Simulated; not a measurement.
The gradient vanishes at this geometry of H3Si3 (charge -1) (point group Cs).

```xyz
6

Si     0.6163     0.0405    -0.3959
Si    -1.3885    -0.0778     0.7980
Si     2.6780     0.0608    -0.9090
H     -1.9367     1.1775     0.1179
H     -1.9937    -1.0660    -0.2001
H      2.0247    -0.1349     0.5891
```
Charge -1, spin multiplicity 1.

### Question
A frequency calculation with PBE0/def2-TZVPD, restricted follows. What does it show?

### Answer
Minimum. Modes (cm⁻¹): 102, 134, 195, 320, 507, 574, 643, 928, 1013, 1637, 1991, 1993. Another start of this set ends 14.9 kcal/mol lower at this level ([Si-]1=[SiH][SiH2]1; Cs).
